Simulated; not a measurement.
H$_{7}$N$_{3}$OSi, SMILES `N[Si](N)(N)O`. The species carries charge 0 and has multiplicity 1.

```tsv
atom	x (Å)	y (Å)	z (Å)
N1	0.1780	-1.5054	-0.6212
Si2	0.0557	-0.0042	0.1796
N3	1.5033	0.8221	-0.1821
N4	-1.4975	0.5595	-0.2989
O5	0.0533	0.0734	1.8286
H6	1.0509	-2.0054	-0.6193
H7	-0.6122	-2.1243	-0.6877
H8	1.8085	0.9617	-1.1292
H9	1.8541	1.5279	0.4421
H10	-1.7643	0.4949	-1.2683
H11	-1.8647	1.4020	0.1138
H12	-0.7651	-0.2022	2.2427
```

What are the harmonic wavenumbers in cm⁻¹ at PBE0-D4/def2-TZVP (finite differences of forces, unscaled)? (Estimate.)

The calculation gave: 192, 231, 249, 274, 302, 326, 344, 351, 403, 423, 439, 476, 748, 775, 817, 837, 852, 875, 967, 979, 1572, 1577, 1585, 3602, 3619, 3629, 3694, 3717, 3728, 3933.

Is this a minimum?

Yes, all 30 modes are real.

Give the ideal-gas thermochemistry at 298.15 K and 1 bar (rigid rotor, harmonic oscillator; point group C1, symmetry number 1).

Zero-point energy 248.3 kJ/mol; H(298) − E = 271.9 kJ/mol; entropy 347.3 J/(mol·K), of which translation 165.4, rotation 109.9, vibration 72.1; G(298) − E = 168.4 kJ/mol.

And at 400, 500, 600, 800 and 1000 K?


```tsv
T (K)	H − E (kJ/mol)	S (J/mol/K)	G − E (kJ/mol)
400	286.7	389.9	130.8
500	303.2	426.5	89.9
600	321.0	459.0	45.6
800	359.7	514.5	-51.9
1000	401.3	560.8	-159.6
```

Wall times of runs on this molecule (12 atoms): PBE0-D4/def2-TZVP relaxation, 28 s; PBE0-D4/def2-TZVP vibrational analysis, 2.8 min. They ran on 4 threads of Arm Neoverse V1. The hosts were shared with other jobs. The program was a development build.
